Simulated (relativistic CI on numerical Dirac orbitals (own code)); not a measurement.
Radial Dirac CI calculation of Dy21+.

Command:

```sh
python run_levels.py task.json out
```

Input:

```
atom Dy  Z=66  charge=21  electrons=45
nucleus A=164  rms_radius_fm=5.2218
hamiltonian dirac-coulomb  breit=on  qed=on  c_scale=1
orbitals kli  potential=per-configuration
slater_scale 1
correlation none
mixing on
grid step=0.0125 r_max=6.8
scf mixing=0.4 start=green max_iterations=80 tolerance=2e-08 node_fill=50
configurations
  [Kr] 4d9
  [Ar] 3d10 4s2 4p5 4d10
  [Kr] 4d8 4f
  [Ar] 3d10 4s 4p6 4d10
  [Ar] 3d10 4s2 4p5 4d9 4f
end
```

Output:

```
SCF 1: [Kr] 4d9
 iter      energy (Ha)   residual   last orbital (Ha)
    1    -11833.798095   6.30e+00    -46.73774
    2    -11960.510261   3.19e+00    -34.55553
    3    -11990.713468   2.70e-01    -24.82325
    4    -11992.892807   1.67e-01    -25.28923
    5    -11992.361467   1.07e-02    -24.74234
    6    -11992.333593   2.08e-03    -24.72411
    7    -11992.327774   2.73e-04    -24.71607
    8    -11992.328778   9.51e-06    -24.71687
    9    -11992.328819   1.99e-06    -24.71690
   10    -11992.328810   5.90e-08    -24.71690
   11    -11992.328810   2.31e-09    -24.71690
SCF 2: [Ar] 3d10 4s2 4p5 4d10
 iter      energy (Ha)   residual   last orbital (Ha)
    1    -11826.548253   6.31e+00    -46.73774
    2    -11954.341899   3.19e+00    -34.55211
    3    -11984.771168   2.71e-01    -24.85324
    4    -11986.937895   1.66e-01    -25.32871
    5    -11986.420934   1.16e-02    -24.78585
    6    -11986.390180   2.12e-03    -24.76498
    7    -11986.384148   2.98e-04    -24.75648
    8    -11986.385238   1.00e-05    -24.75737
    9    -11986.385282   2.25e-06    -24.75740
   10    -11986.385272   6.19e-08    -24.75740
   11    -11986.385272   2.78e-09    -24.75740
SCF 3: [Kr] 4d8 4f
 iter      energy (Ha)   residual   last orbital (Ha)
    1    -11826.071839   6.31e+00    -41.08800
    2    -11954.344394   3.19e+00    -28.49846
    3    -11984.686182   2.75e-01    -19.26587
    4    -11986.930250   1.66e-01    -19.63556
    5    -11986.405779   9.21e-03    -19.11252
    6    -11986.387676   2.80e-03    -19.09710
    7    -11986.379684   2.46e-04    -19.08646
    8    -11986.379642   2.63e-04    -19.08640
    9    -11986.380643   1.64e-06    -19.08752
   10    -11986.380639   5.94e-07    -19.08751
   11    -11986.380635   3.84e-08    -19.08751
   12    -11986.380635   2.56e-08    -19.08751
   13    -11986.380635   1.43e-09    -19.08751
SCF 4: [Ar] 3d10 4s 4p6 4d10
 iter      energy (Ha)   residual   last orbital (Ha)
    1    -11821.786672   6.31e+00    -46.73774
    2    -11950.090548   3.19e+00    -34.55246
    3    -11980.623341   2.71e-01    -24.87123
    4    -11982.775327   1.66e-01    -25.35083
    5    -11982.264898   1.18e-02    -24.81115
    6    -11982.233716   2.12e-03    -24.78975
    7    -11982.227708   2.99e-04    -24.78115
    8    -11982.228802   9.54e-06    -24.78205
    9    -11982.228844   2.10e-06    -24.78208
   10    -11982.228834   6.57e-08    -24.78207
   11    -11982.228834   2.89e-09    -24.78207
SCF 5: [Ar] 3d10 4s2 4p5 4d9 4f
 iter      energy (Ha)   residual   last orbital (Ha)
    1    -11818.901710   6.32e+00    -41.08800
    2    -11948.260939   3.19e+00    -28.48291
    3    -11978.811489   2.77e-01    -19.27496
    4    -11981.056140   1.68e-01    -19.66309
    5    -11980.537275   1.05e-02    -19.14148
    6    -11980.514408   2.78e-03    -19.12253
    7    -11980.506373   2.93e-04    -19.11145
    8    -11980.507503   6.20e-06    -19.11270
    9    -11980.507491   1.06e-06    -19.11268
   10    -11980.507485   4.89e-08    -19.11268
   11    -11980.507485   3.45e-09    -19.11268
orbital energies (Ha): 3p3/2 -79.4664  3d3/2 -67.3914  3d5/2 -66.1116  4s -33.9641  4p1/2 -31.1421  4p3/2 -29.6437  4d3/2 -25.0099  4d5/2 -24.7169
configuration averages (Ha): Dirac-Coulomb, Breit, QED
  4s2 4p6 4d9                 -11992.328810   11.341021    7.710698
  4s2 4p5 4d10                -11986.385272   11.321332    7.708707
  4s2 4p6 4d8 4f              -11986.380635   11.329738    7.711041
  4s 4p6 4d10                 -11982.228834   11.327892    7.686919
  4s2 4p5 4d9 4f              -11980.507485   11.309948    7.709048
levels: no., configuration, term, J, E (cm-1), weight
   1 4s2 4p6 4d9            2D   5/2              0.0  1.00
   2 4s2 4p6 4d9            2D   3/2          69187.2  1.00
   3 4s2 4p5 4d10           2P*  3/2        1122167.1  0.77
   4 4s2 4p6 4d8 4f         4F*  5/2        1213546.2  0.38
   5 4s2 4p6 4d8 4f         4F*  7/2        1215752.6  0.60
   6 4s2 4p6 4d8 4f         4D*  3/2        1224746.7  0.34
   7 4s2 4p6 4d8 4f         4F*  9/2        1227916.7  0.73
   8 4s2 4p6 4d8 4f         2F*  5/2        1234471.8  0.32
   9 4s2 4p6 4d8 4f         2P*  1/2        1239037.2  0.52
  10 4s2 4p6 4d8 4f         4I*  13/2       1240900.5  0.45
  11 4s2 4p6 4d8 4f         4I*  15/2       1242203.7  0.90
  12 4s2 4p6 4d8 4f         4D*  7/2        1246769.0  0.57
  13 4s2 4p6 4d8 4f         4H*  11/2       1247660.0  0.46
  14 4s2 4p6 4d8 4f         4F*  3/2        1253512.7  0.35
lowest total energy -11973.454981 Ha
end: converged
```

Against the reference input this run has: node fill of the KLI weights 50. The reference run ends at -11974.298801 Ha with Breit and QED terms. The iteration limit was 80 against 150. This setting is bad on purpose; its numbers may not be properties of the ion.

Run time about 0.44 s of CPU on one thread of Neoverse-N1 (shared host).
